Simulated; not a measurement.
Program: an electronic-structure code. Geometries: PBE0-D4/def2-TZVP. ΔE: electronic, gas phase. CBS: MP2 limit from def2 TZ/QZ plus the TZ coupled-cluster correction, frozen cores. This one scheme is used for every species. DFT in def2-TZVPP. HSE06 is defined as in plane-wave codes. One conformer a species, not always the lowest.

`C=[C]([AlH2])SC` + H₂S → `C=[C]([AlH2])S` + CH₃SH  (substitution at a C–S bond)

```json
{"level": "revPBE-D4", "ΔE (kJ/mol)": "8.1", "difference from CCSD(T)/CBS": "1.7"}
{"level": "HSE06-D4", "ΔE (kJ/mol)": "6.4", "difference from CCSD(T)/CBS": "0.0"}
{"level": "CAM-B3LYP-D4", "ΔE (kJ/mol)": "5.2", "difference from CCSD(T)/CBS": "-1.2"}
{"level": "PBE-QIDH", "ΔE (kJ/mol)": "5.7", "difference from CCSD(T)/CBS": "-0.7"}
{"level": "PBE", "ΔE (kJ/mol)": "3.8", "difference from CCSD(T)/CBS": "-2.6"}
{"level": "BLYP", "ΔE (kJ/mol)": "-0.4", "difference from CCSD(T)/CBS": "-6.8"}
{"level": "r2SCAN", "ΔE (kJ/mol)": "5.9", "difference from CCSD(T)/CBS": "-0.5"}
{"level": "r2SCAN0", "ΔE (kJ/mol)": "5.1", "difference from CCSD(T)/CBS": "-1.3"}
{"level": "HSE06", "ΔE (kJ/mol)": "3.4", "difference from CCSD(T)/CBS": "-3.0"}
{"level": "BHLYP", "ΔE (kJ/mol)": "0.5", "difference from CCSD(T)/CBS": "-5.9"}
{"level": "HF/def2-SVP", "ΔE (kJ/mol)": "-1.7", "difference from CCSD(T)/CBS": "-8.1"}
{"level": "CCSD/def2-SVP", "ΔE (kJ/mol)": "4.4", "difference from CCSD(T)/CBS": "-2.0"}
{"level": "HF/def2-TZVPP", "ΔE (kJ/mol)": "-3.2", "difference from CCSD(T)/CBS": "-9.6"}
{"level": "HF/def2-QZVPP", "ΔE (kJ/mol)": "-3.4", "difference from CCSD(T)/CBS": "-9.8"}
{"level": "MP2/CBS(def2)", "ΔE (kJ/mol)": "8.1", "difference from CCSD(T)/CBS": "1.7"}
{"level": "CCSD/CBS(def2)", "ΔE (kJ/mol)": "4.5", "difference from CCSD(T)/CBS": "-1.9"}
{"level": "CCSD(T)/CBS", "ΔE (kJ/mol)": "6.4", "difference from CCSD(T)/CBS": "0"}
```

(1) What do rigid-rotor, harmonic-oscillator terms from PBE0-D4/def2-TZVP frequencies (298.15 K, 1 bar) make of the CCSD(T)/CBS value? (An estimate is asked.)

Largest T1 diagnostic among the species: 0.012.

Answers

(1) Computed: ΔZPE = +3.9 kJ/mol, ΔH = +8.2 kJ/mol, ΔS = 6 J/(mol·K), ΔG = +6.4 kJ/mol. Modes under 50 cm⁻¹ make the entropy rough.

Leaving LDA and LC-ωPBE aside and taking each functional with its dispersion term where it has one, the values, not all of them listed here, spread over 4.8 kJ/mol, from B2PLYP to revPBE-D4. LDA lies +6.9 kJ/mol from PBE without D4. The D4 term adds +5.5 kJ/mol with B3LYP and +3.2 kJ/mol with PBE0; it sums over pairs of atoms, weighted by their polarisabilities, and B3LYP, whose exchange is more repulsive, gets the larger term.

B3LYP here is the variant with VWN-RPA as its local correlation; programs differ in this.

CCSD(T)/CBS has its own doubt, a few kJ/mol and more with outer-core shells, so smaller differences from it don't rank the levels.

Wall-clock times of runs on species here (3 to 12 atoms): CCSD(T)/def2-SVP single point (4 runs), 0.15 to 6 s each; PBE-D4/def2-TZVPP single point (4 runs), 0.2 to 3.1 s each; CAM-B3LYP-D4/def2-TZVPP single point (4 runs), 0.25 to 4.6 s each; CCSD(T)/def2-QZVPP single point (2 runs), 8 to 14 s each; MP2/def2-QZVPP single point (2 runs), 20 to 31 s each; PBE0-D4/def2-TZVP vibrational analysis (4 runs), 2.9 s to 3.4 min each. They ran on 2 to 4 threads of various Arm Neoverse and Intel Xeon processors (where recorded). Some hosts were shared with other jobs. The program was a development build.
